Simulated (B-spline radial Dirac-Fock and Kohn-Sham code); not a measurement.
# Magnetic form factor of the 5f shell of Bk⁸⁺

System: berkelium as Bk⁸⁺ in the configuration 1s2 2s2 2p6 3s2 3p6 3d10 4s2 4p6 4d10 4f14 5s2 5p6 5d10 5f6 6s2 6p3.

Calculated with a B-spline atomic structure program, using Dirac-Fock orbitals of the configuration average with a finite nucleus. ⟨j_K⟩ is the integral of the 5f radial density with the spherical Bessel function j_K(4πsr), s = sin θ/λ.

| s (Å⁻¹) | ⟨j0⟩ | ⟨j2⟩ | ⟨j4⟩ | ⟨j6⟩ |
| --- | --- | --- | --- | --- |
| 0 | 1.0000 | 0.0000 | 0.0000 | 0.0000 |
| 0.05 | 0.9781 | 0.0087 | 0.0000 | 0.0000 |
| 0.1 | 0.9152 | 0.0333 | 0.0005 | 0.0000 |
| 0.15 | 0.8190 | 0.0694 | 0.0022 | 0.0000 |
| 0.2 | 0.7006 | 0.1110 | 0.0062 | 0.0002 |
| 0.25 | 0.5721 | 0.1518 | 0.0134 | 0.0008 |
| 0.3 | 0.4448 | 0.1865 | 0.0238 | 0.0019 |
| 0.35 | 0.3275 | 0.2115 | 0.0371 | 0.0041 |
| 0.4 | 0.2260 | 0.2252 | 0.0523 | 0.0074 |
| 0.45 | 0.1431 | 0.2278 | 0.0680 | 0.0121 |
| 0.5 | 0.0792 | 0.2205 | 0.0829 | 0.0180 |
| 0.6 | 0.0021 | 0.1853 | 0.1062 | 0.0324 |
| 0.7 | -0.0252 | 0.1376 | 0.1172 | 0.0478 |
| 0.8 | -0.0242 | 0.0908 | 0.1160 | 0.0609 |
| 0.9 | -0.0110 | 0.0525 | 0.1055 | 0.0698 |
| 1 | 0.0045 | 0.0249 | 0.0895 | 0.0738 |
| 1.1 | 0.0175 | 0.0074 | 0.0715 | 0.0733 |
| 1.2 | 0.0262 | -0.0019 | 0.0539 | 0.0691 |
| 1.4 | 0.0314 | -0.0049 | 0.0253 | 0.0544 |
| 1.6 | 0.0261 | 0.0013 | 0.0080 | 0.0373 |

Radial moments of the shell: ⟨r²⟩ = 1.202, ⟨r⁴⟩ = 2.382, ⟨r⁶⟩ = 7.196 in powers of bohr.
